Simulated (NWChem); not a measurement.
|  | SMILES | formula | geometry optimised at |
|---|---|---|---|
| A | [CH3][Cd][I] | CH3CdI | PBE0/def2-SVP |
| B | C[O][InH][NH2] | CH6InNO | PBE0/def2-SVP |
| C | [O+]#[C-]->[Cu][F] | CCuFO | PBE0/def2-SVP |
| D | C#CBCl | C2H2BCl | PBE0/def2-SVP |

Rank by dipole moment, lowest first, as NWChem gives it at TPSS/def2-SVP; def2 core potentials past Kr. Flexible species stand in one conformer each, which need not be the lowest.

D (1.45 D), B (2.29 D), A (2.79 D), C (3.65 D)
